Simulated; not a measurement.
**Ligand exchange: CH8O2Si2 + C4H10O → CH8O3Si2 + C4H10**

Gas-phase species: CH8O2Si2 `C[SiH](O)[SiH2]O`, singlet; C4H10O (2-methyl-1-propanol) `CC(C)CO`, singlet; CH8O3Si2 `C[SiH](O)[SiH](O)O`, singlet; C4H10 (isobutane) `CC(C)C`, singlet. The partners trade H for OH: Si–H and C–OH bonds give way to Si–OH and C–H.

Shapes, held fixed at every level: PBE0-D4/def2-TZVP. Flexible molecules stand in one conformer, not always the lowest. Programs: an electronic-structure code. Electronic energies: no zero-point or thermal term.

| level | kind | ΔE (kJ/mol) | less CCSD(T)/CBS estimate |
| --- | --- | --- | --- |
| HF/def2-TZVPP | Hartree–Fock | -194.0 | +0.2 |
| PBE-D4/def2-TZVPP | GGA | -181.9 | +12.3 |
| r2SCAN-D4/def2-TZVPP | meta-GGA | -191.7 | +2.5 |
| MP2/def2-TZVPP | perturbation theory | -200.0 | -5.8 |
| CCSD(T)/def2-TZVPP | coupled cluster or CI | -191.1 | +3.1 |
| CCSD/def2-TZVPP | coupled cluster or CI | -192.0 | +2.2 |
| CCSD(T)/CBS estimate | coupled cluster or CI | -194.2 | 0.0 |

The highest level, CCSD(T)/CBS estimate, gives ΔE = -194.2 kJ/mol; the levels span -200.0 to -181.9. The column of differences is taken from that level and isn't an error. No measured value is set beside it here. The CBS estimate extrapolates MP2 from def2-TZVPP and def2-QZVPP and adds CCSD(T) − MP2 in the triple-zeta set, cores frozen.

Run times: 17 timed runs behind this (inputs of 13 to 15 atoms) needed 1.5 s to 6.7 min of wall time each (median 5.5 s), on 2 to 4 threads of various AMD EPYC, Arm Neoverse and Intel Xeon processors, plus one NVIDIA H100 GPU for 4 of the runs. The hosts and some GPUs were shared, so the times are rough. The program was a development build.
